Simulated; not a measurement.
Reactions of `BB1OC1F`.

Program: an electronic-structure code. Geometries: PBE0-D4/def2-TZVP. ΔE: electronic, gas phase. CCSD(T)/CBS is the MP2 limit (def2-TZVPP, def2-QZVPP) plus CCSD(T) − MP2 in def2-TZVPP, frozen cores. This one scheme is used for every species. For As, Ge outer-core shells are correlated without core-valence functions, which leaves a few kJ/mol of doubt a bond. Scalar relativity is left out up to krypton. Each species was taken in one conformer, which may not be the lowest.

Order these by ΔE at CCSD(T)/CBS, lowest first. (Best estimate.)
A. `BB1OC1F` + `COCN` → `NB1OC1F` + `BCOC`
B. `BB1OC1F` + `OC[AsH2]` → `B[AsH]CO` + `FC1BO1`
C. `BB1OC1F` + NH₃ → `NB1OC1F` + BH₃
D. `BB1OC1F` + `[AlH2][SH]` → `FC1BO1` + `B[S][AlH2]`
E. `BB1OC1F` + `O=[C](O)[GeH3]` → `BO[C](=O)[GeH3]` + `FC1BO1`
F. `BB1OC1F` + `NB[SiH2]Cl` → `B[SiH](Cl)BN` + `FC1BO1`
G. `BB1OC1F` + `C=[CH][AlH2]` → `B[C](=C)[AlH2]` + `FC1BO1`

A (-148.8 kJ/mol), E (-110.2 kJ/mol), C (-96.4 kJ/mol), D (-84.1 kJ/mol), B (-29.9 kJ/mol), G (-20.9 kJ/mol), F (+5.9 kJ/mol).

Largest T1 diagnostic: 0.016, for `BB1OC1F`.

Wall-clock times of runs on species here: PBE0-D4/def2-TZVP vibrational analysis (16 runs), 3.5 s to 5.3 min each. They ran on 2 to 4 threads of various AMD EPYC and Arm Neoverse processors (where recorded). Some shared hosts; development build.
